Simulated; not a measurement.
All-electron atom: Ac XVII in [Xe] 4f14 5d5. Calculated with a radial shooting solver on a logarithmic mesh with Libxc functionals: scalar-relativistic Kohn-Sham, r2SCAN, spin-polarised, spherical densities, finite nucleus; open shells are filled with parallel spins first (spin-orbit coupling, left out, can overturn this in heavy ions); meta-GGA in the generalised Kohn-Sham scheme; Fermi nuclear charge, rms radius 5.6697 fm.

Unscreened Slater integrals over Kohn-Sham orbitals (eV). They are taken over the spin-up orbitals. Empty in this configuration: 6s.

F0(5d,5d): 28.203
F2(5d,5d): 15.146
F4(5d,5d): 10.437
F0(5d,5p): 29.739
F2(5d,5p): 15.814
G1(5d,5p): 19.777
G3(5d,5p): 12.593
F0(5d,5s): 30.856
G2(5d,5s): 14.224
F0(5d,4f): 35.291
F2(5d,4f): 10.116
F4(5d,4f): 5.0358
G1(5d,4f): 2.9927
G3(5d,4f): 3.1384
G5(5d,4f): 2.6217
F0(5d,6s): 21.905
G2(5d,6s): 3.8072
F0(5p,5p): 31.669
F2(5p,5p): 17.225
F0(5p,5s): 33.123
G1(5p,5s): 22.250
F0(5p,4f): 38.761
F2(5p,4f): 12.389
G2(5p,4f): 3.9686
G4(5p,4f): 3.6185
F0(5p,6s): 22.506
G1(5p,6s): 2.3625
F0(5s,5s): 34.907
F0(5s,4f): 41.962
G3(5s,4f): 4.9941
F0(5s,6s): 22.963
G0(5s,6s): 1.5376
F0(4f,4f): 65.843
F2(4f,4f): 33.836
F4(4f,4f): 21.819
F6(4f,4f): 15.878
F0(4f,6s): 25.094
G3(4f,6s): 1.2177
F0(6s,6s): 19.132

Derived for the open shells (J is the average intra-shell exchange parameter used in DFT+U). 5d: Racah B = F2/49 - 5 F4/441 = 0.1908 eV, C = 35 F4/441 = 0.8283 eV, C/B = 4.34, F4/F2 = 0.689, J = (F2 + F4)/14 = 1.827 eV.

Run time: the run behind this took 0.24 s of wall time on one thread (processor not recorded).
